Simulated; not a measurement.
The numbers below are computed, except where a source is named.
Species: Fm2+. Configuration: [Rn] 5f11 7s1 (not the ground configuration).

Code: a radial shooting solver on a logarithmic mesh with Libxc functionals. Model: non-relativistic Kohn-Sham, BLYP, spin-polarised, spherical densities, point nucleus; open shells are filled with parallel spins first (spin-orbit coupling, left out, can overturn this in heavy ions); relativity is left out, which matters for an element this heavy.

Energy parts (hartree):
total: -31287.5210
kinetic: 31282.7277
electron-nucleus: -74177.9114
Hartree: 12107.7495
exchange-correlation: -500.0868

Orbitals (lengths in bohr, moments of r in powers of bohr):
1s up: occ. 1; eigenvalue (hartree) -4390.834; <r^4> 2.341e-07; <r^2> 0.0003050
1s down: occ. 1; eigenvalue (hartree) -4390.833; <r^4> 2.341e-07; <r^2> 0.0003050
2s up: occ. 1; eigenvalue (hartree) -775.0262; <r^4> 0.00003612; <r^2> 0.004654
2s down: occ. 1; eigenvalue (hartree) -775.0240; <r^4> 0.00003612; <r^2> 0.004654
2p up: occ. 3; eigenvalue (hartree) -752.0404; <r^4> 0.00002228; <r^2> 0.003409
2p down: occ. 3; eigenvalue (hartree) -752.0391; <r^4> 0.00002228; <r^2> 0.003409
3s up: occ. 1; eigenvalue (hartree) -201.0898; <r^4> 0.001132; <r^2> 0.02768
3s down: occ. 1; eigenvalue (hartree) -201.0664; <r^4> 0.001132; <r^2> 0.02768
3p up: occ. 3; eigenvalue (hartree) -189.6267; <r^4> 0.0009728; <r^2> 0.02515
3p down: occ. 3; eigenvalue (hartree) -189.6051; <r^4> 0.0009728; <r^2> 0.02515
3d up: occ. 5; eigenvalue (hartree) -168.1936; <r^4> 0.0006096; <r^2> 0.01887
3d down: occ. 5; eigenvalue (hartree) -168.1776; <r^4> 0.0006095; <r^2> 0.01887
4s up: occ. 1; eigenvalue (hartree) -53.31895; <r^4> 0.02057; <r^2> 0.1208
4s down: occ. 1; eigenvalue (hartree) -53.30988; <r^4> 0.02055; <r^2> 0.1208
4p up: occ. 3; eigenvalue (hartree) -47.86647; <r^4> 0.02076; <r^2> 0.1202
4p down: occ. 3; eigenvalue (hartree) -47.85680; <r^4> 0.02075; <r^2> 0.1201
4d up: occ. 5; eigenvalue (hartree) -37.65333; <r^4> 0.02061; <r^2> 0.1167
4d down: occ. 5; eigenvalue (hartree) -37.64185; <r^4> 0.02059; <r^2> 0.1167
4f up: occ. 7; eigenvalue (hartree) -23.37285; <r^4> 0.01866; <r^2> 0.1044
4f down: occ. 7; eigenvalue (hartree) -23.35490; <r^4> 0.01863; <r^2> 0.1044
5s up: occ. 1; eigenvalue (hartree) -12.19886; <r^4> 0.3325; <r^2> 0.4885
5s down: occ. 1; eigenvalue (hartree) -12.12751; <r^4> 0.3317; <r^2> 0.4878
5p up: occ. 3; eigenvalue (hartree) -9.97213; <r^4> 0.3911; <r^2> 0.5252
5p down: occ. 3; eigenvalue (hartree) -9.89897; <r^4> 0.3904; <r^2> 0.5245
5d up: occ. 5; eigenvalue (hartree) -6.01293; <r^4> 0.5913; <r^2> 0.6296
5d down: occ. 5; eigenvalue (hartree) -5.93701; <r^4> 0.5918; <r^2> 0.6293
5f up: occ. 7; eigenvalue (hartree) -1.31867; <r^4> 2.594; <r^2> 1.163
5f down: occ. 4; eigenvalue (hartree) -1.24739; <r^4> 2.736; <r^2> 1.186
6s up: occ. 1; eigenvalue (hartree) -2.15237; <r^4> 8.697; <r^2> 2.457
6s down: occ. 1; eigenvalue (hartree) -2.11099; <r^4> 8.908; <r^2> 2.486
6p up: occ. 3; eigenvalue (hartree) -1.52614; <r^4> 14.27; <r^2> 3.093
6p down: occ. 3; eigenvalue (hartree) -1.49249; <r^4> 14.63; <r^2> 3.134
7s up: occ. 1; eigenvalue (hartree) -0.56302; <r^4> 283.1; <r^2> 14.18
7s down: occ. 0; eigenvalue (hartree) -0.53764; <r^4> 289.0; <r^2> 14.28

The highest occupied level is 7s up at -15.321 eV. Spin moment in Bohr magnetons: 4. Summed over all electrons, <r^2> = 65.13 bohr^2, which gives a Langevin (diamagnetic) susceptibility term of -51.6 x 10^-6 cm^3/mol.

The calculation behind this took 0.31 s of wall time on one thread (processor not recorded).
